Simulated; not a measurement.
Neutral tennessine inside a hard spherical wall (all orbitals vanish at R), configuration held at [Rn] 5f14 6d10 7s2 7p5 and not refilled when levels cross. All-electron calculation, scalar-relativistic Kohn-Sham, PBEsol, spin-polarised, spherical densities, finite nucleus; open shells are filled with parallel spins first (spin-orbit coupling, left out, can overturn this in heavy ions); Fermi nuclear charge, rms radius 6.13 fm (estimated from 0.836 A^(1/3) + 0.57 fm). Program: a radial shooting solver on a logarithmic mesh with Libxc functionals. Eigenvalues in eV for spin up, with the zero of energy where the potential of the charges vanishes at infinity; a dash marks a level that is unbound or too diffuse for the functional's potential to be trusted. A positive occupied level is held by the wall or, in an anion where self-interaction has pushed it up, behind a barrier. The pressure on the wall is -dE/dV.

R (bohr)  E (hartree)  kinetic (hartree)    e(6p)    e(6d)    e(7s)   e(7p)  e(7d, empty)  e(6f, empty)  pressure (GPa)
free      -52876.9722          73064.690  -103.13  -31.237  -24.781  -6.441             -             -               0
15        -52876.9722          73064.690  -103.13  -31.237  -24.781  -6.441         0.950         2.415        < 0.0001
12        -52876.9722          73064.691  -103.13  -31.235  -24.779  -6.440         1.255         3.415        0.000363
7         -52876.9591          73064.797  -102.64  -30.753  -24.336  -6.037         3.704         7.665           0.825
6         -52876.9229          73065.032  -101.81  -29.958  -23.625  -5.328         5.746         9.692            4.24
3         -52872.9496          73083.693  -81.055  -10.855   -4.593  23.361        57.406        39.734            1900
2.5       -52866.3320          73112.145  -63.935    5.878   16.768  56.794        106.76        64.342            8280
2         -52844.2672          73198.210  -28.317   46.156   77.791  146.49        223.70        122.03           46300
1.5       -52752.8148          73516.703   70.823   172.87   293.76  429.10        554.98        291.10          382000

Cost: 9 timed runs behind this took 0.43 to 0.5 s of wall time each (median 0.46 s), on one thread (processor not recorded).
